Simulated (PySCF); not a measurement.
Series B-XY, Y = H, computed as singlets and as triplets. Isolated molecules, 0 K electronic values unless said otherwise. One relaxed conformer stands for each flexible species; it need not be the lowest. Strings in code marks are SMILES.

Level of theory: PySCF 2.14.0 with PBE-D3(BJ)/def2-TZVPD // PBE0-D3(BJ)/def2-TZVPD. 

A: X = vinyl, multiplicity 3 (`[BH-]C=C` (lower triplet))
B: X = chloro, multiplicity 3 (`Cl[BH-]` (excited triplet))
C: X = amino, multiplicity 3 (`N[BH-]` (excited triplet))
D: X = mercapto, multiplicity 3 (`[BH-]S` (excited triplet))
E: X = boryl, multiplicity 3 (`[BH-]B` (excited triplet))
F: X = fluoro, multiplicity 3 (`[BH-]F` (excited triplet))

**Question.** Pick the species with the highest highest occupied spin orbital.

**Answer.** F (3.33 eV); next is C (2.84 eV). All six are anions whose highest occupied level lies above zero: at this level of theory the outermost electron is unbound and is held only by the finite basis. The values and their order apply to PBE in def2-TZVPD and are not electron detachment energies.
